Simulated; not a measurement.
Results of a calculation; reference values are marked as such.
All-electron atom: Fm+ in [Rn] 5f12 7s1. Level of theory: Dirac Kohn-Sham, PBEsol, spin-unpolarised, spherical densities, finite nucleus; open shells fill j = l - 1/2 first; Fermi nuclear charge, rms radius 5.89 fm (estimated from 0.836 A^(1/3) + 0.57 fm) (a radial shooting solver on a logarithmic mesh with Libxc functionals).

Normalised radial functions P(r) = r R(r) (large component), r in bohr:

| r | 5f7/2 | 6d5/2 |
|---|---|---|
| 0.001105 | 0.0000 | 0.0000 |
| 0.001785 | 0.0000 | 0.0000 |
| 0.002885 | 0.0000 | 0.0001 |
| 0.004625 | 0.0000 | 0.0004 |
| 0.007474 | 0.0001 | 0.0013 |
| 0.01198 | 0.0004 | 0.0045 |
| 0.01937 | 0.0021 | 0.0142 |
| 0.0313 | 0.0105 | 0.0390 |
| 0.05017 | 0.0445 | 0.0823 |
| 0.08108 | 0.1542 | 0.1103 |
| 0.131 | 0.3777 | 0.0255 |
| 0.2101 | 0.5287 | -0.1375 |
| 0.3395 | 0.1520 | -0.0499 |
| 0.5443 | -0.6619 | 0.2219 |
| 0.8796 | -1.0055 | 0.0484 |
| 1.422 | -0.6781 | -0.4078 |
| 2.279 | -0.2919 | -0.5938 |
| 3.683 | -0.0828 | -0.4611 |
| 5.952 | -0.0127 | -0.1946 |
| 9.542 | -0.0007 | -0.0327 |

5f7/2: eigenvalue -10.735 eV, 1 radial node at r = 0.373 bohr, <r> = 1.15 bohr, 90 % of the charge inside 1.87 bohr. 6d5/2 (empty): eigenvalue -6.037 eV, 3 radial nodes at r = 0.141, 0.368, 0.927 bohr, <r> = 3.11 bohr, 90 % of the charge inside 4.95 bohr.

The calculation behind this needed 0.31 s of wall time on one thread of Arm Neoverse N1. The host was shared, so the time is rough.
